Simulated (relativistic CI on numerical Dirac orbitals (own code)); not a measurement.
## What each ingredient does to the levels of Bk XXIII

Base calculation: Dirac-Coulomb-Breit CI, separate exchange-only KLI orbitals for each configuration, model QED (radiative potential, 1s self-energy scaled to tabulated hydrogen-like ionisation energies), unscaled Slater integrals.

Configurations in the expansion (outside the closed core [Kr] 4d10): 4f¹⁴5s²5p⁶5d⁷, 4f¹⁴5s²5p⁶5d⁶5f, 4f¹⁴5s²5p⁵5d⁸, 4f¹⁴5s²5p⁶5d⁶6s, 4f¹⁴5s²5p⁶5d⁶5g, 4f¹⁴5s5p⁶5d⁸, 4f¹⁴5s²5p⁵5d⁷5f, 4f¹⁴5s²5p⁶5d⁶6p, 4f¹⁴5s²5p⁶5d⁵5f6s, 4f¹⁴5s²5p⁶5d⁵6s6p, 4f¹⁴5s²5p⁶5d⁶6d, 4f¹⁴5s²5p⁵5d⁷5g, 4f¹⁴5s5p⁶5d⁷5f, 4f¹⁴5s²5p⁵5d⁷6s, 4f¹⁴5s²5p⁶5d⁶7s, 4f¹⁴5s²5p⁶5d⁶6f, 4f¹⁴5s²5p⁶5d⁶7p, 4f¹⁴5s²5p⁶5d⁶8s, 4f¹⁴5s²5p⁶5d⁶7f, 4f¹³5s²5p⁶5d⁸, 4f¹⁴5p⁶5d⁸6p, 4f¹⁴5s²5p⁶5d⁵6s², 4f¹⁴5s²5p⁶5d⁴5f6s², 4f¹⁴5s²5p⁶5d⁴5g6s², 4f¹⁴5s²5p⁵5d⁵5f6s², 4f¹⁴5p⁶5d⁹, 4f¹⁴5p⁵5d¹⁰, 4f¹⁴5p⁵5d⁹5f, 4f¹⁴5p⁶5d⁸6s, 4f¹⁴5p⁵5d⁹6s, 4f¹⁴5p⁵5d⁸5f6s. Double excitations out of closed p, d and f shells are left out; levels of such configurations are missing from the list, as are those of other unlisted configurations, and high levels can miss mixing partners. These lack a partner that the ground configuration has and come out too high: 4f¹⁴5s²5p⁵5d⁷5g, 4f¹³5s²5p⁶5d⁸.

Variants: (1) Breit term removed; (2) configuration mixing switched off. Shifts of the energy above 4f¹⁴5s²5p⁶5d⁷ ⁴F9/2, in cm⁻¹, for the lowest level and the first level of each name with at least 55 % of one term (blank where a level changes its place among those of its configuration and J or its character, or is not in the variant):

| Level | Base | Δ(1) | Δ(2) |
| --- | --- | --- | --- |
| 4f¹⁴5s²5p⁶5d⁷ ⁴F9/2 | 0 | 0 | 0 |
| 4f¹⁴5s²5p⁶5d⁷ ⁴F7/2 | 106788 | +1838 | -1307 |
| 4f¹⁴5s²5p⁶5d⁷ ⁴P5/2 | 129231 | +1831 | -351 |
| 4f¹⁴5s²5p⁶5d⁷ ²H11/2 | 138509 | +2086 | +1419 |
| 4f¹⁴5s²5p⁶5d⁷ ²F5/2 | 159992 | +1813 | +1305 |
| 4f¹⁴5s²5p⁶5d⁷ ²D3/2 | 198826 | +1851 | -1744 |
| 4f¹⁴5s²5p⁶5d⁷ ⁴F5/2 | 231303 | +3648 | -2802 |
| 4f¹⁴5s²5p⁵5d⁸ ⁴G°11/2 | 1037559 | +4106 | -1675 |
| 4f¹⁴5s²5p⁶5d⁶6s ⁶D7/2 | 1168231 | +581 | -22642 |

At this charge energies of transitions that change n are usually good to better than 1 %, and those within a shell (Δn = 0) to a few per cent. Terms inside the open d or f shell come out 10 to 20 % too wide with unscaled integrals.

Ionisation energy from the two ground configurations alone: base 589.501 eV; Breit term removed 589.713 eV. The NIST ASD value (theoretical) is 590 eV.

LS names give the leading component of a level, which can be under half, so a name can repeat, a term be missing and a line seem to break the LS rules.

Cost: 3 timed runs behind this took 16 to 18 s of wall time each, on one thread of Arm Neoverse V1. The hosts were shared with other jobs.
